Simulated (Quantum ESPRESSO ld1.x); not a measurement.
Values are calculated unless marked as measured or tabulated.
Q: These are the eigenvalues of the occupied orbitals of an atom or ion with whole-number occupations (hartree). Code: ld1.x of Quantum ESPRESSO 7.5. Model: Dirac Kohn-Sham, relativistic LDA (MacDonald-Vosko exchange, VWN5 correlation), spin-unpolarised, spherical densities, point nucleus.

| orbital | eigenvalue |
|---|---|
| 1s1/2 | -5934.5632 |

Which element is it, and in what charge state? The configuration may be excited. Open shells, if any, fill j = l - 1/2 first.

A: Z = 101, mendelevium, charge +99: Md99+ in [He]. The 1s level, -5934.6 hartree, gives Z - s = 108.9 by -(Z - s)^2/2, which with screening and relativity narrows Z to a few neighbours, and the depths must fix Z and the occupations together.

Timing: the calculation behind this needed 0.6 s of wall time on one thread of Intel Xeon at 2.6 GHz. The host was shared with other jobs, which can slow a run.
